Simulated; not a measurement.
**Nudged elastic band run: CH₈OSeSi**

Input:

```yaml
crystal:
  periodic: [false, false, false]
  atoms:
    - { symbol: Si, position_ang: [-0.554893, 0.004326, 1.417468] }
    - { symbol: O, position_ang: [0.000909, -0.577489, -0.072204] }
    - { symbol: C, position_ang: [-0.891007, -0.972935, -1.102024] }
    - { symbol: H, position_ang: [-1.376131, 1.254726, 1.238786] }
    - { symbol: H, position_ang: [-1.409615, -1.043795, 2.084183] }
    - { symbol: H, position_ang: [0.670898, 0.275909, 2.230771] }
    - { symbol: H, position_ang: [1.40727, 0.802963, -0.678078] }
    - { symbol: Se, position_ang: [2.21794, 2.042284, -0.873894] }
    - { symbol: H, position_ang: [-1.553635, -0.137162, -1.430118] }
    - { symbol: H, position_ang: [-1.538235, -1.823922, -0.784413] }
    - { symbol: H, position_ang: [-0.291987, -1.302379, -1.976055] }
    - { symbol: H, position_ang: [3.318486, 1.477474, -0.05452] }
magnetization:
  spin_polarized: true
basis:
  gaussian: { orbitals: def2-SVP }
hamiltonian:
  xc: pbe
  dispersion: d4
neb:
  order_check: false
  images: 5
  f_tol: 0.03
  max_iterations: 60
  final_atoms:
    - { symbol: Si, position_ang: [-0.02211328, 0.93494347, 1.59128525] }
    - { symbol: O, position_ang: [0.34574507, -1.33402263, -0.5045484] }
    - { symbol: C, position_ang: [-0.71676115, -1.31161196, -1.43486132] }
    - { symbol: H, position_ang: [-0.17112128, 1.98310082, 2.66131034] }
    - { symbol: H, position_ang: [-1.38015883, 0.54314036, 1.095393] }
    - { symbol: H, position_ang: [0.75911756, -0.21706297, 2.14354304] }
    - { symbol: H, position_ang: [0.93034029, -0.57396418, -0.71653478] }
    - { symbol: Se, position_ang: [1.03207729, 1.90325808, -0.24190721] }
    - { symbol: H, position_ang: [-1.30415065, -0.35910539, -1.41539494] }
    - { symbol: H, position_ang: [-1.41419558, -2.13360219, -1.17277825] }
    - { symbol: H, position_ang: [-0.38192467, -1.47881956, -2.48690807] }
    - { symbol: H, position_ang: [2.32314523, 2.04374614, 0.48130333] }
  initial_path:
    images:
      - { positions_ang: [[-0.554893, 0.004326, 1.417468], [0.000909, -0.577489, -0.072204], [-0.891007, -0.972935, -1.102024], [-1.376131, 1.254726, 1.238786], [-1.409615, -1.043795, 2.084183], [0.670898, 0.275909, 2.230771], [1.40727, 0.802963, -0.678078], [2.21794, 2.042284, -0.873894], [-1.553635, -0.137162, -1.430118], [-1.538235, -1.823922, -0.784413], [-0.291987, -1.302379, -1.976055], [3.318486, 1.477474, -0.05452]] }
      - { positions_ang: [[-0.42513989, 0.1396216, 1.41970499], [0.03985663, -0.51555616, -0.20105523], [-0.8647374, -1.01181243, -1.14465924], [-1.2051995, 1.39824717, 1.3331139], [-1.35809635, -0.89027285, 1.91753297], [0.76526973, 0.15455232, 2.2197944], [1.188637, 0.73474507, -0.76621544], [2.01501665, 2.03295892, -0.52894172], [-1.51377312, -0.22871549, -1.56122587], [-1.50978823, -1.7691403, -0.70832661], [-0.28928371, -1.4612825, -1.94863735], [3.15723819, 1.41665466, -0.03118279]] }
      - { positions_ang: [[-0.29538678, 0.27491719, 1.42194199], [0.07880427, -0.45362333, -0.32990646], [-0.8384678, -1.05068986, -1.18729448], [-1.034268, 1.54176833, 1.4274418], [-1.30657769, -0.7367507, 1.75088294], [0.85964145, 0.03319565, 2.20881779], [0.97000401, 0.66652713, -0.85435288], [1.8120933, 2.02363384, -0.18398945], [-1.47391123, -0.32026897, -1.69233373], [-1.48134146, -1.7143586, -0.63224022], [-0.28658042, -1.62018599, -1.92121971], [2.99599037, 1.35583532, -0.00784559]] }
      - { positions_ang: [[-0.16563367, 0.41021279, 1.42417898], [0.1177519, -0.39169049, -0.45875769], [-0.81219821, -1.08956729, -1.22992972], [-0.8633365, 1.6852895, 1.5217697], [-1.25505904, -0.58322855, 1.58423291], [0.95401318, -0.08816103, 2.19784119], [0.75137101, 0.5983092, -0.94249033], [1.60916995, 2.01430876, 0.16096283], [-1.43404935, -0.41182246, -1.8234416], [-1.4528947, -1.65957691, -0.55615383], [-0.28387713, -1.77908949, -1.89380206], [2.83474256, 1.29501598, 0.01549162]] }
      - { positions_ang: [[-0.11779354, 0.58512302, 1.47988107], [0.19374963, -0.7058012, -0.47402126], [-0.78038585, -1.16358218, -1.29824025], [-0.6325981, 1.78455994, 1.90161658], [-1.29675897, -0.20777225, 1.42128627], [0.88904797, -0.13112834, 2.17974181], [0.81102744, 0.2075514, -0.86717181], [1.41680573, 1.97729187, 0.02667282], [-1.39074978, -0.3942501, -1.68742605], [-1.43999499, -1.81758533, -0.7616953], [-0.31655964, -1.67899951, -2.09150407], [2.66421011, 1.5445927, 0.17076219]] }
      - { positions_ang: [[-0.06995341, 0.76003324, 1.53558316], [0.26974735, -1.01991192, -0.48928483], [-0.7485735, -1.23759707, -1.36655078], [-0.40185969, 1.88383038, 2.28146346], [-1.3384589, 0.16768405, 1.25833964], [0.82408277, -0.17409566, 2.16164242], [0.87068386, -0.18320639, -0.79185329], [1.22444151, 1.94027498, -0.1076172], [-1.34745022, -0.37667774, -1.5514105], [-1.42709528, -1.97559376, -0.96723677], [-0.34924216, -1.57890954, -2.28920607], [2.49367767, 1.79416942, 0.32603276]] }
      - { positions_ang: [[-0.02211328, 0.93494347, 1.59128525], [0.34574507, -1.33402263, -0.5045484], [-0.71676115, -1.31161196, -1.43486132], [-0.17112128, 1.98310082, 2.66131034], [-1.38015883, 0.54314036, 1.095393], [0.75911756, -0.21706297, 2.14354304], [0.93034029, -0.57396418, -0.71653478], [1.03207729, 1.90325808, -0.24190721], [-1.30415065, -0.35910539, -1.41539494], [-1.41419558, -2.13360219, -1.17277825], [-0.38192467, -1.47881956, -2.48690807], [2.32314523, 2.04374614, 0.48130333]] }
```

Command:

```bash
$ dft run input.yaml --threads 4 --pin off --max-ram 5120MiB --backend cpu --events-out ev --progress --plain --runs-dir out
```

Output, in part (warnings, iteration lines, the closing report on the highest movable image, with atoms numbered from 0):

```
NEB end point (image 0): max|allowed force component| = 2.555e-2 eV/Å (the criterion of neb.relax_end_points is 1.000e-2)
NEB end point (image 6): max|allowed force component| = 2.051e-2 eV/Å (the criterion of neb.relax_end_points is 1.000e-2)
NEB iter   1: max|band force component| = 4.756e0 eV/Å  barrier→ = 2.1390 eV  barrier← = 2.0760 eV  Δτ_max = 0.2000 Å  (210 SCF iters)
NEB iter   2: max|band force component| = 2.024e0 eV/Å  barrier→ = 1.0297 eV  barrier← = 0.9667 eV  Δτ_max = 0.1994 Å  (164 SCF iters)
NEB iter   3: max|band force component| = 1.902e0 eV/Å  barrier→ = 1.0098 eV  barrier← = 0.9468 eV  Δτ_max = 0.1393 Å  (166 SCF iters)
NEB iter   4: max|band force component| = 4.762e-1 eV/Å  barrier→ = 0.8659 eV  barrier← = 0.8029 eV  CI = image 3  Δτ_max = 0.1632 Å  (150 SCF iters)
NEB iter   5: max|band force component| = 7.533e-1 eV/Å  barrier→ = 0.8514 eV  barrier← = 0.7885 eV  CI = image 3  Δτ_max = 0.0592 Å  (149 SCF iters)
NEB iter   6: max|band force component| = 6.133e-1 eV/Å  barrier→ = 0.8269 eV  barrier← = 0.7639 eV  CI = image 3  Δτ_max = 0.0846 Å  (153 SCF iters)
NEB iter   7: max|band force component| = 5.297e-1 eV/Å  barrier→ = 0.8027 eV  barrier← = 0.7397 eV  CI = image 3  Δτ_max = 0.0834 Å  (149 SCF iters)
NEB iter   8: max|band force component| = 3.069e-1 eV/Å  barrier→ = 0.7849 eV  barrier← = 0.7219 eV  CI = image 3  Δτ_max = 0.0847 Å  (150 SCF iters)
NEB iter   9: max|band force component| = 1.875e-1 eV/Å  barrier→ = 0.7782 eV  barrier← = 0.7152 eV  CI = image 3  Δτ_max = 0.0423 Å  (148 SCF iters)
NEB iter  10: max|band force component| = 2.683e-1 eV/Å  barrier→ = 0.7725 eV  barrier← = 0.7095 eV  CI = image 3  Δτ_max = 0.0211 Å  (155 SCF iters)
NEB iter  11: max|band force component| = 1.863e-1 eV/Å  barrier→ = 0.7689 eV  barrier← = 0.7059 eV  CI = image 3  Δτ_max = 0.0422 Å  (148 SCF iters)
NEB iter  12: max|band force component| = 1.723e-1 eV/Å  barrier→ = 0.7648 eV  barrier← = 0.7018 eV  CI = image 3  Δτ_max = 0.0423 Å  (152 SCF iters)
NEB iter  13: max|band force component| = 1.877e-1 eV/Å  barrier→ = 0.7642 eV  barrier← = 0.7012 eV  CI = image 3  Δτ_max = 0.0210 Å  (149 SCF iters)
NEB iter  14: max|band force component| = 1.414e-1 eV/Å  barrier→ = 0.7642 eV  barrier← = 0.7012 eV  CI = image 3  Δτ_max = 0.0211 Å  (148 SCF iters)
NEB iter  15: max|band force component| = 8.578e-2 eV/Å  barrier→ = 0.7638 eV  barrier← = 0.7008 eV  CI = image 3  Δτ_max = 0.0210 Å  (138 SCF iters)
NEB iter  16: max|band force component| = 3.804e-2 eV/Å  barrier→ = 0.7638 eV  barrier← = 0.7008 eV  CI = image 3  Δτ_max = 0.0421 Å  (143 SCF iters)
NEB iter  17: max|band force component| = 4.559e-2 eV/Å  barrier→ = 0.7638 eV  barrier← = 0.7008 eV  CI = image 3  Δτ_max = 0.0210 Å  (131 SCF iters)
NEB iter  18: max|band force component| = 5.383e-2 eV/Å  barrier→ = 0.7638 eV  barrier← = 0.7008 eV  CI = image 3  Δτ_max = 0.0105 Å  (138 SCF iters)
NEB iter  19: max|band force component| = 5.473e-2 eV/Å  barrier→ = 0.7639 eV  barrier← = 0.7009 eV  CI = image 3  Δτ_max = 0.0053 Å  (125 SCF iters)
NEB iter  20: max|band force component| = 3.045e-2 eV/Å  barrier→ = 0.7640 eV  barrier← = 0.7010 eV  CI = image 3  Δτ_max = 0.0053 Å  (122 SCF iters)
NEB iter  21: max|band force component| = 1.843e-2 eV/Å  barrier→ = 0.7641 eV  barrier← = 0.7011 eV  CI = image 3  Δτ_max = 0.0000 Å  (276 SCF iters)
Total energy: -76410.49901362 eV, -2808.0340458542 hartree
Atom 0 at    -0.065293     0.399043     1.292534 Å, force     0.002633     0.009853     0.013534 eV/Å
Atom 1 at     0.122673    -0.309451    -0.476601 Å, force     0.026599     0.008393    -0.005876 eV/Å
Atom 2 at    -0.853547    -1.039276    -1.241346 Å, force    -0.010452    -0.001544    -0.011189 eV/Å
Atom 3 at    -0.962451     1.590573     1.482642 Å, force    -0.000610    -0.000367    -0.000214 eV/Å
Atom 4 at    -1.025749    -0.769894     1.525476 Å, force    -0.000464    -0.001402    -0.002212 eV/Å
Atom 5 at     0.969635     0.164415     2.356348 Å, force    -0.001159    -0.000269    -0.001161 eV/Å
Atom 6 at     0.697934     0.475456    -0.904914 Å, force    -0.018433    -0.016888     0.004287 eV/Å
Atom 7 at     1.614615     2.021057     0.000336 Å, force     0.000399     0.002644     0.001544 eV/Å
Atom 8 at    -1.495839    -0.345949    -1.821224 Å, force     0.001187    -0.000728     0.000046 eV/Å
Atom 9 at    -1.474299    -1.606985    -0.522319 Å, force    -0.001033    -0.000288     0.000019 eV/Å
Atom 10 at    -0.332389    -1.740632    -1.921218 Å, force     0.001313     0.001592     0.001980 eV/Å
Atom 11 at     2.804710     1.161641     0.230188 Å, force     0.000020    -0.000996    -0.000758 eV/Å
Dipole moment:    -0.335298    -0.580723    -0.434498 e Å
```

The forces met the threshold. A vibrational analysis at the climbing image gives one clearly imaginary mode, 104i cm⁻¹: a first-order saddle point. The orbitals stay closed-shell, which can raise the energy where a bond breaks towards radicals; this wasn't checked here.

Final band (atoms are numbered from 1 in the order of the input):

```csv
image,path coordinate (Å),energy (kJ/mol),Si1–O2 (Å),H7–Se8 (Å),Si1–Se8 (Å)
0,0.00,0.0,1.69,1.49,4.13
1,0.85,1.2,1.69,1.49,3.83
2,1.69,23.7,1.73,1.54,3.22
3,2.54,73.7,1.91,2.01,2.67
4,3.92,38.3,2.86,2.35,2.35
5,5.29,12.4,3.06,2.51,2.34
6,6.67,6.1,3.11,2.52,2.33
```

Run time: 6.1 min on 4 threads of Arm Neoverse N1, on a shared host, peak memory 0.2 GiB.
